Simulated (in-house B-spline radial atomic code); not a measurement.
Configurations of Pa VII (Pa6+), with energies counted from [Xe] 4f14 5d10 6s2 6p5. Level of theory: Dirac-Hartree-Fock, average of configuration, Fermi nucleus of rms radius 5.69952 fm; calculated with an all-electron radial atomic-structure program (B-spline basis). Energies include first-order Breit, QED and recoil terms.

Occupations are held fixed; configurations that lie above the ionisation limit could autoionise.

| configuration | E - E(ref) (eV) | highest orbital | its <r> (bohr) |
| --- | --- | --- | --- |
| [Xe] 4f14 5d10 6s2 6p4 8d1 | 66.91 | 8d5/2 | 6.212 |
| [Xe] 4f14 5d10 6s2 6p4 10s1 | 73.715 | 10s1/2 | 9.458 |
| [Xe] 4f14 5d10 6s1 6p5 10f1 | 108.44 | 10f7/2 | 14.32 |
| [Xe] 4f14 5d9 6s2 6p5 8g1 | 162.01 | 8g7/2 | 11.47 |
| [Xe] 4f13 5d10 6s2 6p5 8g1 | 431.65 | 8g7/2 | 11.47 |
| [Xe] 4f13 5d10 6s2 6p5 9g1 | 433.97 | 9g7/2 | 15 |

**Question.** Order these further configurations by energy, lowest first.
A. [Xe] 4f14 5d10 6s1 6p5 9g1
B. [Xe] 4f14 5d10 6s1 6p5 6g1
C. [Kr] 4d9 4f14 5s2 5p6 5d10 6s2 6p5 10f1
D. [Xe] 4f14 5d9 6s2 6p5 9s1
E. [Kr] 4d9 4f14 5s2 5p6 5d10 6s2 6p5 9f1

**Answer.** B (98.493 eV), A (109.3 eV), D (151.68 eV), E (796.12 eV), C (798.91 eV).

**Question.** How far above the reference does [Kr] 4d9 4f14 5s2 5p6 5d10 6s2 6p5 6g1 lie?

**Answer.** 788.99 eV; its least bound orbital is 6g7/2 with <r> = 5.732 bohr.

**Question.** How far above the reference does [Xe] 4f14 5d9 6s2 6p5 7f1 lie?

**Answer.** 149.7 eV; its least bound orbital is 7f7/2 with <r> = 5.364 bohr.

Cost: 14 timed runs behind this took 1.3 to 1.8 s of wall time each (median 1.7 s), on one thread (processor not recorded).
